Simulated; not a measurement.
Dispersion coefficients C6 (hartree bohr^6) between ground-configuration atoms and ions, from the Casimir-Polder integral (3/pi) of alpha_A(iw) alpha_B(iw). Calculated with a radial shooting solver on a logarithmic mesh with Libxc functionals: scalar-relativistic Kohn-Sham, LDA (Slater exchange, VWN5 correlation), spin-unpolarised, spherical densities, finite nucleus; Fermi nuclear charge, rms radius of each element as measured or else 0.836 A^(1/3) + 0.57 fm. Response by self-consistent Sternheimer equations with the Hartree and adiabatic LDA kernel, the relativistic mass of each level held fixed and spin-orbit coupling left out. For heavy and open-shell atoms this level of theory can miss by tens of per cent.

C6      Lr+   Br3+    Db+     Rn     Pd    B2+
Lr+   466.7
Br3+  94.10  22.43
Db+   443.0  92.37  423.6
Rn    446.0  96.19  429.8  440.1
Pd    317.8  66.63  303.8  308.3  218.6
B2+   60.65  11.70  57.20  57.29  40.92  8.003

Static polarisabilities (bohr^3): Lr+ ([Rn] 5f14 7s2) 45.86, Br3+ ([Ar] 3d10 4s2 4p2) 5.914, Db+ ([Rn] 5f14 6d2 7s2) 39.67, Rn ([Rn]) 35.61, Pd ([Kr] 4d10) 30.04, B2+ ([He] 2s1) 6.280. The combination rule 2 Ca Cb / ((alpha_b/alpha_a) Ca + (alpha_a/alpha_b) Cb) gives 11.45 for Br3+-B2+, against 11.70 from the integral.

Timing: 6 timed runs behind this took 0.11 to 1.4 s of wall time each (median 0.95 s), on one thread (processor not recorded).
